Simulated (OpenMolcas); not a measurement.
# Pa4+ in a ligand field

Pa4+ with 7 ligands (fluoride) in pentagonal bipyramidal coordination (D5h) at 2.28 Å, the axial distance 2.576 Å. A charge of +0.429 e stands 2.8 Å behind each ligand. Ligand basis ANO-RCC-VDZP.
```
Pa    0.0000    0.0000    0.0000
F     2.2800    0.0000    0.0000
F     0.7046    2.1684    0.0000
F    -1.8446    1.3401    0.0000
F    -1.8446   -1.3401    0.0000
F     0.7046   -2.1684    0.0000
F     0.0000    0.0000    2.5764
F     0.0000    0.0000   -2.5764
```

| Item | Value |
| --- | --- |
| Program | OpenMolcas |
| Method | SS-CASPT2, IPEA 0.25 Eh, imaginary shift 0.1 Eh (closed shells correlated: 6s 6p and the ligand valence shells) |
| Basis | ANO-RCC-VDZP [8s7p5d3f1g] |
| Scalar Hamiltonian | DKH2, point nucleus |
| Active space | 1 electron in 7 orbitals (5f) |
| State averaging | 2S+1 = 2 odd, 7 roots |
| Spin-orbit coupling | state interaction with AMFI integrals over the reference wave functions |

The lowest spin-free states, above the lowest:

| State | Degeneracy | E (cm-1) | Free-ion L (%) |
| --- | --- | --- | --- |
| 2S+1 = 2 | 2 | 0 | F (100) |
| 2S+1 = 2 | 2 | 1310 | F (100) |
| 2S+1 = 2 | 1 | 2040 | F (100) |
| 2S+1 = 2 | 2 | 3630 | F (100) |

The lowest levels with spin-orbit coupling:

```
E (cm-1)  Degeneracy  2S+1     J   |mJ| (%)               g
       0           2     2  2.58  3/2 (100)  0.00 0.00 2.36
    1180           2     2  2.55  1/2 (100)  0.70 2.49 2.49
    2330           2     2  2.63  5/2 (100)  0.00 0.00 4.59
    6650           2     2  3.45  5/2 (100)  0.00 0.00 4.96
    6780           2     2  3.55  3/2 (100)  0.00 0.00 3.55
    7400           2     2  3.54  1/2 (100)  1.26 4.49 4.49
    9330           2     2  3.46  7/2 (100)  0.00 0.00 7.61
```

Electric-dipole absorption from the lowest level at this geometry, strongest bands:

| E (cm-1) | λ (nm) | f |
| --- | --- | --- |
| 6650 | 1500 | 1.74e-06 |
| 9330 | 1070 | 7.28e-05 |

Powder χT (cm3 K/mol): 0.175 at 2 K, 0.179 at 10 K, 0.2 at 50 K, 0.226 at 100 K, 0.279 at 200 K, 0.331 at 300 K. The effective moment at 300 K is 2.828 √(χT) = 1.63 μB.

Hund's rules give f1 the level 2F5/2 with g = 0.857, so an isolated free-ion multiplet has χT = g² J(J+1) / 8 = 0.804 cm3 K/mol. The computed 0.331 at 300 K differs by -59 %, through the field's splitting, the mixing of terms and any other multiplet in reach.

Stevens parameters of the J = 5/2 multiplet, which is 2335 cm-1 wide (cm-1, z along the main axis): B20 = 8.256e+01, B40 = 5.600e+00.

Over all roots computed the reference weight is 0.68; a low but even weight reflects the number of correlated electrons. Splittings of an f shell from a small cluster at a set distance can be off by tens of per cent, mostly too small. No measured value stands beside these numbers; the geometry was imposed, not optimised, and the real ion may take another.

The CASPT2 steps took 2.5 min on 1 thread of AMD EPYC 7R13 Processor (Zen 3), on a shared host; the integral step is not counted.

A state without a sure symmetry label is named by its multiplicity alone.
